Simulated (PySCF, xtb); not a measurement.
C7H8, SMILES C1C2C3C2C2C1C32.

xtb with GFN2-xTB at its own geometry gives an orbital gap of 7.04 eV and a dipole moment of 0.17 D.

Coordinates come from a r2SCAN-D4/def2-SVP optimisation. The values are those of a single conformer.

Q: What does PBE/def2-TZVP (PySCF) give? (Estimate from the structure and the level; the computed values follow.)

A: gap 5.88 eV (levels -5.20 and 0.68 eV), dipole 0.02 D.
